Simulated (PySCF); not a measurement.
CH4OZn, charge +1, doublet, at a GFN2-xTB geometry (such geometries of metal compounds can be far from the true shape) (a state made from the parent by changing its charge; the spin is typed, not shown lowest).

Here is a job for PySCF.
```python
from pyscf import gto, scf, dft, solvent

mol = gto.M(
    atom='''
Zn   -0.067139    0.016418    0.228541
C    -0.090452    1.602715   -1.123459
H    -0.856680    2.304446   -0.795699
H    -0.328611    1.060012   -2.041526
H     0.927046    1.993728   -1.072832
O     0.323486   -1.660281    0.331605
H     0.227245   -2.184769    1.141737
''',
    basis='def2-svp',
    charge=1,
    spin=1,
    verbose=4,
)

mf = dft.UKS(mol)
mf.xc = 'b3lyp'
mf.kernel()
```

Estimate the Mulliken (on the basis functions themselves) charges in atom order that B3LYP/def2-SVP (PySCF) returns for this input.

Zn1 0.85, C2 -0.18, H3 0.16, H4 0.16, H5 0.16, O6 -0.38, H7 0.24

What number of basis functions does B3LYP/def2-SVP give?

79

Estimate the nuclear repulsion energy that B3LYP/def2-SVP returns for this input.

169.7708 Eh

Give the HOMO energy at the level B3LYP/def2-SVP.

-13.98 eV

What is the computed <S^2> (B3LYP/def2-SVP)?

0.770

Estimate the total energy that B3LYP/def2-SVP returns for this input.

-1894.4777 Eh

These values belong to the state on which the SCF converged, which isn't shown to be the lowest.

Roughly what does it cost on one core?

about 24 core-seconds (a rough figure).
